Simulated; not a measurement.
Results of a calculation; reference values are marked as such.
At2+, configuration [Hg] 6p3.

Level of theory: scalar-relativistic Kohn-Sham, PW91, spin-unpolarised, spherical densities, point nucleus (a radial shooting solver on a logarithmic mesh with Libxc functionals).

Energy parts (Ry):
| part | energy |
|---|---|
| total | -45737.7086 |
| kinetic | 52290.6632 |
| electron-nucleus | -114523.4227 |
| Hartree | 17320.1110 |
| exchange-correlation | -825.0600 |

Orbitals (lengths in bohr, moments of r in powers of bohr; r(max) is where P^2 peaks; r(90%) holds 90 % of the orbital's charge):
| orbital | occ. | eigenvalue (Ry) | r(90%) | r(max) | <r^2> |
|---|---|---|---|---|---|
| 1s | 2 | -7053.777 | 0.0281 | 0.009291 | 0.0003247 |
| 2s | 2 | -1279.930 | 0.100 | 0.05429 | 0.004905 |
| 2p | 6 | -1088.418 | 0.0961 | 0.04555 | 0.004236 |
| 3s | 2 | -313.3579 | 0.243 | 0.1532 | 0.03148 |
| 3p | 6 | -259.0478 | 0.252 | 0.1542 | 0.03293 |
| 3d | 10 | -206.2876 | 0.237 | 0.1257 | 0.02731 |
| 4s | 2 | -74.88423 | 0.520 | 0.3433 | 0.1488 |
| 4p | 6 | -57.10461 | 0.562 | 0.3636 | 0.1713 |
| 4d | 10 | -37.34007 | 0.603 | 0.3684 | 0.1903 |
| 4f | 14 | -15.71786 | 0.657 | 0.3275 | 0.2071 |
| 5s | 2 | -15.12557 | 1.12 | 0.7357 | 0.6951 |
| 5p | 6 | -9.99844 | 1.28 | 0.8194 | 0.9000 |
| 5d | 10 | -4.31481 | 1.66 | 0.9642 | 1.432 |
| 6s | 2 | -2.74442 | 2.70 | 1.690 | 3.969 |
| 6p | 3 | -1.70172 | 3.41 | 2.070 | 6.231 |

The highest occupied level is 6p at -23.153 eV. For comparison, the ionisation energy in NIST's Atomic Spectra Database is 26.58 eV (semi-empirical). In exact Kohn-Sham theory the highest level is minus the ionisation energy, but local and semilocal functionals leave it too shallow, through self-interaction and a potential that decays too fast; potentials with the right tail come closer.

Beside tabulated values, note that spin-unpolarised runs miss the spin-polarisation part of the exchange energy of open shells, and scalar-relativistic runs lack spin-orbit coupling.

The calculation behind this took 0.17 s (wall time) on one thread of Arm Neoverse V2. The host was shared with other jobs, which can slow a run.
